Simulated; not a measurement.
A set of 12 reactions (ligand exchange), with CCSD(T)/CBS values in kJ/mol:

| reaction | ΔE |
| --- | --- |
| `[OH][GeH]([F])[GeH3]` + H–F → `[OH][GeH]([F])[F]` + GeH₄ | -45.0 |
| `C=C[SiH2][S][GeH3]` + `OC(F)(F)F` → `FC(F)(F)[O][GeH3]` + `C=C[SiH2]S` | 20.1 |
| `OB(O)[O][GeH3]` + CH₃OH → `C[O][GeH3]` + `OB(O)O` | 7.0 |
| `O[SiH2][SiH2]O` + H₂Se → `O[SiH2][SiH2][SeH]` + H₂O | 6.7 |
| `C=C[SiH2][S][GeH3]` + `CN[SiH2]F` → `C[N]([GeH3])[SiH2]F` + `C=C[SiH2]S` | 43.4 |
| `[OH][Ga]([F])[SH]` + `O[SiH3]` → `[OH][Ga]([SH])[O][SiH3]` + H–F | 6.3 |
| `CN([SiH2]F)[SiH](O)O` + `CN[SiH2]O` → `CN([SiH2]O)[SiH2]F` + `CN[SiH](O)O` | -6.2 |
| `C[O][Ge][Cl]` + CH₃SH → `C[O][Ge][S]C` + HCl | 37.1 |
| `B[SiH2]N[SiH2]F` + `CCCO` → `BOCCC` + `F[SiH2]N[SiH3]` | -182.5 |
| `C[Si](C)(C)[Ga]([Cl])[Cl]` + NH₃ → `C[Si](C)(C)N` + `[Cl][GaH][Cl]` | -16.2 |
| `FC1=CB1[SiH3]` + CH₃OH → `COB1C=C1F` + SiH₄ | -98.0 |
| `[SiH3]B(Cl)[SeH]` + `CBN[SiH3]` → `CBN([SiH3])[SiH3]` + `ClB[SeH]` | -48.2 |

Gas-phase electronic energies from the program, PBE0-D4/def2-TZVP geometries. CCSD(T)/CBS is the MP2 limit (def2-TZVPP, def2-QZVPP) plus CCSD(T) − MP2 in def2-TZVPP, frozen cores. This one scheme is used for every species. Functionals use def2-TZVPP. B3LYP here is the variant with VWN-RPA as its local correlation; programs differ in this. For Ga, Ge, Se outer-core shells are correlated without core-valence functions, which leaves a few kJ/mol of doubt a bond. Scalar relativity is left out up to krypton. Each species was taken in one conformer, which may not be the lowest.

(1) Give the mean, mean absolute and largest difference (level minus CCSD(T)/CBS, kJ/mol) for: PBE-D4, r2SCAN-D4, PBE0-D4, B3LYP-D4, ωB97X-V, PBE, r2SCAN, PBE0, B3LYP, MP2/def2-TZVPP, SCS-MP2/def2-TZVPP, CCSD(T)/def2-TZVPP, MP2/def2-QZVPP, HF/CBS(def2). (An estimate is asked.)

The largest T1 diagnostic in the set is 0.015, for `C[O][Ge][S]C` (customary mark 0.02).

CCSD(T)/CBS is a level of theory with its own doubt, and the functionals carry their triple-zeta basis error, so these figures describe this set and don't rank the functionals.

Results:

(1) The calculation gave: 
```
             level  mean  mean absolute  largest
            PBE-D4   5.8            8.1     17.1
         r2SCAN-D4   1.4            4.3     12.2
           PBE0-D4   4.5            5.8     10.2
          B3LYP-D4   0.9            4.5      8.6
           ωB97X-V   0.7            5.4    -12.6
               PBE   5.4            6.7     18.6
            r2SCAN   1.3            4.9     14.1
              PBE0   4.1            4.8     13.3
             B3LYP   0.2            8.1     19.0
    MP2/def2-TZVPP  -2.6            3.2     -7.5
SCS-MP2/def2-TZVPP  -3.6            6.2    -14.8
CCSD(T)/def2-TZVPP  -1.4            3.0     -8.2
    MP2/def2-QZVPP  -2.0            2.5     -6.8
      HF/CBS(def2)  -6.7           17.7    -36.7
```

Wall times of runs on species here (2 to 16 atoms): PBE-D4/def2-TZVPP single point (44 runs), 0.2 to 9.5 s each on 2 to 8 threads, plus one NVIDIA H100 GPU for 6 of the runs; r2SCAN-D4/def2-TZVPP single point (44 runs), 0.45 to 16 s each on 2 to 8 threads, plus one NVIDIA H100 GPU for 6 of the runs; MP2/def2-QZVPP single point (32 runs), 4.3 to 32 s each on 2 to 8 threads, plus one NVIDIA H100 GPU for 6 of the runs; PBE0-D4/def2-TZVP vibrational analysis (36 runs), 0.8 s to 3.6 min each on 2 to 8 threads, plus one NVIDIA H100 GPU for 6 of the runs. They ran on various AMD EPYC, Arm Neoverse and Intel Xeon processors (where recorded). Some hosts and some GPUs were shared, so the times are rough. The program was a development build.
